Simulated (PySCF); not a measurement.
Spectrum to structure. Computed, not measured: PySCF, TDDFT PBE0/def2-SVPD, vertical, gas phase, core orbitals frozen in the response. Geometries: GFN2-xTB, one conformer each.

| state | ν̃ (cm⁻¹) | f | main configurations (H = HOMO, L = LUMO) |
| --- | --- | --- | --- |
| S1 | 28670 | 0.0045 | H→L (91%) |
| S2 | 42510 | 0.074 | H-1→L (64%), H-2→L (28%) |
| S3 | 47600 | 0.204 | H-2→L (63%), H-1→L (29%) |
| S4 | 50940 | 0.066 | H→L+1 (89%) |
| S5 | 55260 | 0.0004 | H→L+2 (62%), H→L+3 (14%) |
| S6 | 56620 | 0.025 | H-3→L (42%), H-4→L (38%), H→L+2 (10%) |
| S7 | 57440 | 0.031 | H-3→L (46%), H-4→L (19%), H→L+2 (11%) |
| S8 | 57750 | 0.0044 | H→L+3 (32%), H-4→L (29%), H→L+2 (12%) |

Triplets computed (Tamm–Dancoff): 3.07, 3.53, 4.29 eV.

Task: Which candidate is it? All have the formula C6H8O.
A. `C=CCC(C=C)=O`
B. `O[C@@]12[C@H]3C[C@@H]1[C@@H]2C3`
C. `C1(=O)C(C)=CCC1`
D. `C=C(C#CC)CO`
E. `C=C1C=C1OCC`

Result: A. Its S1, at 3.55 eV, is the lowest among the candidates; the nearest of the others has S1 at 3.90 eV. S1 is HOMO→LUMO (91%). Löwdin shares by element: HOMO oxygen 46%, carbon 32% or more (atoms not listed hold the other 23%); LUMO carbon 60% or more, oxygen 18% (atoms not listed hold the other 21%). At the same level the other candidates give, for their lowest levels:
- `C=C1C=C1OCC`: 4.92 eV (f 0.045); 5.20 eV (f 0.002); 5.95 eV (f 0.002); 6.17 eV (f 0.017); 6.47 eV (f 0.015); T1 3.60 eV; HOMO -5.67, LUMO 0.25 eV
- `CC1=CCCC1=O`: 3.90 eV (f 0.000); 5.85 eV (f 0.251); 6.73 eV (f 0.004); 6.85 eV (f 0.000); 7.11 eV (f 0.000); T1 3.42 eV; HOMO -7.10, LUMO -1.27 eV
- `C=C(C#CC)CO`: 5.29 eV (f 0.002); 5.62 eV (f 0.289); 6.16 eV (f 0.006); 6.39 eV (f 0.012); 6.42 eV (f 0.010); T1 3.49 eV; HOMO -6.80, LUMO -0.63 eV
- `O[C@@]12[C@H]3C[C@@H]1[C@@H]2C3`: 6.05 eV (f 0.003); 6.66 eV (f 0.008); 6.77 eV (f 0.004); 7.24 eV (f 0.004); 7.28 eV (f 0.006); T1 5.91 eV; HOMO -6.80, LUMO 0.51 eV

Shape of the structure used: `[CH2:1]=[CH:2][CH2:3][C:4](=[O:5])[CH:6]=[CH2:7]`: C1–C2–C3–C4 113°, C2–C3–C4–O5 113°, C3–C4–C6–C7 -178°.

Timing: 5 timed runs behind this (TDDFT PBE0/def2-SVPD; inputs of 15 atoms) took 28 to 52 s of wall time each (median 30 s), on one thread of various Arm Neoverse processors. The hosts were shared, so the times are rough.
